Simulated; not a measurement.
Consider the formal exchange of groups at a B–C bond: `BC([SiH3])BCl` + `C#CN` → `NBCl` + `BC([SiH3])C#C`.

Gas-phase electronic energies from the program, PBE0-D4/def2-TZVP geometries. CBS: MP2 limit from def2 TZ/QZ plus the TZ coupled-cluster correction, frozen cores. This one scheme is used for every species. Functionals use def2-TZVPP. B3LYP here is the variant with VWN-RPA as its local correlation; programs differ in this. Each species was taken in one conformer, which may not be the lowest.

| level | ΔE (kcal/mol) | difference from CCSD(T)/CBS |
| --- | --- | --- |
| B3LYP-D4 | -32.6 | 0.3 |
| ωB97X-V | -31.6 | 1.3 |
| ωB97M-V | -31.8 | 1.1 |
| r2SCAN | -30.9 | 2.0 |
| B3LYP | -33.0 | -0.1 |
| HF/def2-TZVPP | -35.3 | -2.4 |
| HF/def2-QZVPP | -35.4 | -2.5 |
| MP2/def2-QZVPP | -33.7 | -0.8 |
| SCS-MP2/def2-QZVPP | -34.3 | -1.4 |
| MP2/CBS(def2) | -33.6 | -0.7 |
| CCSD(T)/CBS | -32.9 | 0 |

Largest T1 diagnostic among the species: 0.013.

In def2-TZVPP, CCSD(T) changes the Hartree–Fock value by +2.4 kcal/mol (the triples alone add +0.4 kcal/mol) and MP2 changes it by +1.7 kcal/mol.

CCSD(T)/CBS has its own doubt, a few kJ/mol and more with outer-core shells, so smaller differences from it don't rank the levels.

Wall-clock times of runs on species here (6 to 12 atoms): PBE0-D4/def2-TZVPP single point (4 runs), 0.6 to 4.6 s each on 2 to 4 threads; CCSD(T)/def2-QZVPP single point, 2.9 min on 2 threads. They ran on AMD EPYC 9R45 or Arm Neoverse V1 (where recorded). Some hosts were shared, so the times are rough. The program was a development build.
